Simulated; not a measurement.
The numbers below are computed, except where a source is named.
Problem. Successive ionisation energies (eV) of one element, from differences of total energies of ions in their ground configurations, starting at charge 69: 5301.3, 5416.1, 5500.8, 5583.4, 6313.8, 6414.8, 10070.6, 10264.2, 10458.1, 10651.8, 10845.2, 11113.1, 11315.0, 11517.1, 11718.9, 11920.4, 13177.6, 13355.9, 13529.3, 13778.2, 13959.5, 14135.9. Level of theory: scalar-relativistic Kohn-Sham, SCAN, spin-polarised, spherical densities, finite nucleus; open shells are filled with parallel spins first (spin-orbit coupling, left out, can overturn this in heavy ions); meta-GGA in the generalised Kohn-Sham scheme; Fermi nuclear charge, rms radius 5.95 fm (estimated from 0.836 A^(1/3) + 0.57 fm) (a radial shooting solver on a logarithmic mesh with Libxc functionals). Which element is it?

Solution. Lawrencium (Z = 103). The first species listed is Lr69+ in [Ar] 3d10 4s2 4p4, the last Lr90+ in [Ne] 3s2 3p1.

Timing: 23 timed runs behind this took 0.13 to 0.66 s of wall time each (median 0.15 s), on one thread (processor not recorded).
